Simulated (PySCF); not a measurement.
C₃H₇FSi, SMILES FC1C[SiH2]C1. Atoms are numbered in the order given.

```xyz
12

F     -2.1269    -0.1581     0.0000
C     -0.8508     0.3706     0.0000
C      0.0157    -0.0843    -1.1911
Si     1.4918    -0.0100     0.0000
C      0.0157    -0.0843     1.1911
H     -0.9531     1.4711     0.0000
H     -0.0672     0.5034    -2.1151
H     -0.2174    -1.1400    -1.4104
H      2.4691    -1.1339     0.0000
H      2.2259     1.2871     0.0000
H     -0.0672     0.5034     2.1151
H     -0.2174    -1.1400     1.4104
```

Geometry optimised at ωB97X-D3(BJ)/def2-SVP. This is a generated structure with no PubChem entry under its InChIKey; it may be hypothetical.

Level of theory: PBE/def2-TZVP run with PySCF.

ESP charges are fitted to the potential on shells at 1.4 to 2.0 van der Waals radii. Atomic charges (e):

```
atom    IAO  Mulliken  Löwdin  ESP fit  meta-Löwdin
----  -----  --------  ------  -------  -----------
F1    -0.32     -0.20    0.12    -0.30        -0.30
C2     0.17      0.12   -0.39     0.49          [?]
C3    -0.56     -0.29   -0.33    -0.52          [?]
Si4    0.71      0.16    0.29     0.37          [?]
C5    -0.56     -0.29   -0.33    -0.52          [?]
H6     0.14      0.07    0.14     0.02         0.11
H7     0.16      0.12    0.13     0.14         0.13
H8     0.16      0.11    0.15     0.17         0.13
H9    -0.10     -0.02   -0.03    -0.08        -0.08
H10   -0.11     -0.02   -0.03    -0.08        -0.08
H11    0.16      0.12    0.13     0.14         0.13
H12    0.16      0.11    0.15     0.17         0.13
```

Q: Complete the blanks. (Estimate from the structure and the level; the computed values follow.)

A: 
- C2, meta-Löwdin: 0.20
- C3, meta-Löwdin: -0.46
- Si4, meta-Löwdin: 0.56
- C5, meta-Löwdin: -0.46

Q: Give the Mayer and Wiberg (Löwdin basis) orders of the bonds. (An estimate is asked for; the answer gives what the named calculation found.)

A: 
| bond | Mayer | Wiberg |
|---|---|---|
| F1–C2 | 1.07 | 1.66 |
| C2–C3 | 0.98 | 1.20 |
| C3–Si4 | 0.99 | 1.10 |
| C2–C5 | 0.98 | 1.20 |
| Si4–C5 | 0.99 | 1.10 |
| C2–H6 | 0.97 | 0.83 |
| C3–H7 | 0.94 | 0.88 |
| C3–H8 | 0.92 | 0.84 |
| Si4–H9 | 0.93 | 0.93 |
| Si4–H10 | 0.94 | 0.93 |
| C5–H11 | 0.94 | 0.88 |
| C5–H12 | 0.92 | 0.84 |
